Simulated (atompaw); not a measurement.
What one change does to a pseudopotential (francium (Fr), PAW (atompaw))

atompaw 4.2.0.5 input, output lines left out:

```
Fr 87
LDA-PW scalarrelativistic loggrid 2001 logderivrange -4 5 226
7 7 6 4 0 0
7 0 1
7 1 0
6 2 0
0 0 0
c
c
c
c
c
v
v
c
c
c
c
v
v
c
c
c
v
c
2
3.00 2.45 2.60 1.70
n
n
y
0.5
n
custom rrkj gramschmidtortho sinc
3 0 troulliermartins
2.30
3.00
3.00
3.00
3.00
3.00
```

All-electron outer shells of the reference configuration (LDA (PW92), scalar-relativistic, ld1.x):

```json
{"shell": "5p", "level (eV)": "-143.57", "outermost node (bohr)": "0.44", "outermost maximum (bohr)": "0.79"}
{"shell": "5d", "level (eV)": "-57.70", "outermost node (bohr)": "0.47", "outermost maximum (bohr)": "0.91"}
{"shell": "6s", "level (eV)": "-28.70", "outermost node (bohr)": "0.88", "outermost maximum (bohr)": "1.58"}
{"shell": "6p", "level (eV)": "-12.34", "outermost node (bohr)": "1.01", "outermost maximum (bohr)": "1.93"}
{"shell": "7s", "level (eV)": "-2.33", "outermost node (bohr)": "2.12", "outermost maximum (bohr)": "4.52"}
{"shell": "7p", "level (eV)": "-0.65", "outermost node (bohr)": "2.80", "outermost maximum (bohr)": "6.83"}
{"shell": "6d", "level (eV)": "-0.31", "outermost node (bohr)": "1.29", "outermost maximum (bohr)": "4.36"}
```

Change: wave 7s (bound): rc 3.00 bohr becomes 7s (bound): rc 2.20 bohr.

Cutoffs: the cutoffs (Ry, on a coarse ladder) from which the occupation-weighted sum of valence levels, in a spherical-Bessel basis at the reference potential, stays within 10 and 1 mRy of its value at 400 Ry; they do not see the model core or the augmentation charge, which bear on the density cutoff.

Q: What does the change do?

A: Both files are so soft that the ladder of cutoffs tells neither apart; the bound ghost in s disappears.

| quantity | base | changed |
| --- | --- | --- |
| cutoff, loose | 8 Ry | 8 Ry |
| cutoff, tight | 12 Ry | 12 Ry |
| loose cutoff by channel (10 mRy a level) | s 6 Ry, p 6 Ry | s 8 Ry, p 6 Ry |
| bound ghosts | s | none |
| s: phases at 3.00 bohr within 0.05 rad from the reference energy up to (Ry; the scan ends near 5) | to the end of the scan | to the end of the scan |
| p: phases at 3.00 bohr within 0.05 rad from the reference energy up to (Ry; the scan ends near 5) | 0.6 | 0.6 |
| d: phases at 3.00 bohr within 0.05 rad from the reference energy up to (Ry; the scan ends near 5) | 3.0 | 3.0 |
| lowest overlap eigenvalue by channel | s 0.09, p 0.13, d 0.69 | s 0.23, p 0.13, d 0.69 |

 A true bound ghost makes a file unfit for plane-wave use even where its test errors are small: the radial tests pick states by their node count and pass the ghost by. The cutoffs see the waves, projectors and local potential, not the compensation charge or the core.

Time and hardware: of two timed runs behind this, the shorter took 74 s of wall time and the longer 81 s, on one thread (processor not recorded).
